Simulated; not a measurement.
Program: an electronic-structure code. Geometries: PBE0-D4/def2-TZVP. ΔE: electronic, gas phase. CBS: MP2 limit from def2 TZ/QZ plus the TZ coupled-cluster correction, frozen cores. Functionals use def2-TZVPP. For Ge, Se outer-core shells are correlated without core-valence functions, which leaves a few kJ/mol of doubt a bond. Scalar relativity is left out up to krypton. One conformer a species, not always the lowest.

Reaction (formal exchange of groups at the Se–Se bond): `C[Se][Se][SiH3]` + GeH₄ → `[SiH3][Se][GeH3]` + `C[SeH]`

CCSD(T)/CBS gives -42.7 kJ/mol.

(1) Another level gave -37.7 kJ/mol. Which?
A. CCSD/def2-TZVPP
B. PBE0/def2-TZVPP
C. HF/def2-TZVPP
D. revPBE/def2-TZVPP

Largest T1 diagnostic among the species: 0.012.

## Answers

(1) D. revPBE -37.7, PBE0 -43.1, HF/def2-TZVPP -54.4, CCSD/def2-TZVPP -48.8 kJ/mol.

From BLYP to BHLYP (50 % exact exchange), in def2-TZVPP and without D4, ΔE moves by −11.3 kJ/mol. Leaving LDA and LC-ωPBE aside and taking each functional with its dispersion term where it has one, the values, not all of them listed here, spread over 18.6 kJ/mol, from PBE-QIDH to BLYP-D4.

CCSD(T)/CBS has its own doubt, a few kJ/mol and more with outer-core shells, so smaller differences from it don't rank the levels.

Wall times of runs on species here (5 to 10 atoms): BLYP-D4/def2-TZVPP single point (4 runs), 0.6 to 2.2 s each; PBE0-D4/def2-TZVP vibrational analysis (4 runs), 17 s to 3 min each. They ran on 2 to 4 threads of Intel Xeon Platinum 8581C (where recorded). Some hosts were shared with other jobs. The program was a development build.
